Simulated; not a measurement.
Abridged output of a molecular run:

```
Functional definition: HF
1228 factors; integrals over basis functions are off by at most 1.4e-3 eV
mean field evaluation 1: about -8997.1255 eV, gradient 2.5e1 eV
mean field evaluation 2: about -8997.2381 eV, gradient 2.5e1 eV
mean field evaluation 4: about -8999.5784 eV, gradient 3.6e0 eV
mean field evaluation 8: about -8999.6262 eV, gradient 2.8e-1 eV
mean field evaluation 16: about -8999.4653 eV, gradient 3.5e0 eV
mean field -8999.62676905 eV, -330.7301835963 hartree, gradient 7.6e-6 eV, S^2 0.000000; 0 other end points of the search recorded, 0 dependent functions left out
8 core orbitals not correlated: weight in the atoms' cores, before any rotation towards them, 1.000 or more for the frozen orbitals, at most 0.000 for the correlated occupied ones
reference -8999.62676905 eV, -330.7301835963 hartree; 17, 17 occupied and 87, 87 virtual orbitals, 1228 factors
second order -15.85027232 eV of doubles, -0.00000000 eV of singles
cycle   1  -16.46224384 eV  change   -6.1e-1 eV  update   1.0e-1
cycle   2  -17.01314614 eV  change   -5.5e-1 eV  update   3.3e-2
cycle   3  -17.11491880 eV  change   -1.0e-1 eV  update   1.5e-2
cycle   4  -17.11234708 eV  change    2.6e-3 eV  update   4.1e-3
cycle   5  -17.11346207 eV  change   -1.1e-3 eV  update   1.7e-3
cycle   6  -17.11326736 eV  change    1.9e-4 eV  update   4.8e-4
cycle   7  -17.11306542 eV  change    2.0e-4 eV  update   2.0e-4
cycle   8  -17.11304541 eV  change    2.0e-5 eV  update   7.7e-5
cycle   9  -17.11304999 eV  change   -4.6e-6 eV  update   2.6e-5
perturbative correction -0.72397361 eV, -0.0266055396 hartree
Total energy: -9017.46379265 eV, -331.3856821233 hartree
```

Its atoms:

Cartesian coordinates in Å:
```
In -1.0166 -0.0504 2.0007
B -0.3839 0.9155 0.0627
C -0.5245 0.1029 -1.1535
C 0.2132 -0.6588 -1.8846
C 1.0587 -0.0827 -0.7943
H -2.3740 0.4888 2.9349
H -0.1738 -1.4349 2.6373
H -0.1866 2.0906 -0.0381
H 0.2734 -1.3305 -2.7185
H 1.3603 -0.7522 0.0082
H 1.7537 0.7118 -1.0548
```

Problem. Which basis set was used?
A. def2-SVPD
B. def2-QZVPP
C. def2-SVP
D. def2-TZVPPD

Solution. C. It gives 112 functions.

Problem. Write the keys of the input that set method, charge and spin (a neutral closed shell needs none for the last two).

Solution. 
```yaml
correlation: {method: ccsd_t}
```

Wall times of runs on this molecule (11 atoms): CCSD(T)/def2-SVP single point, 8 s; CCSD(T)/def2-TZVPP single point, 3.6 min. They ran on 4 threads of Arm Neoverse V2. The hosts were shared, and the program was a development build.
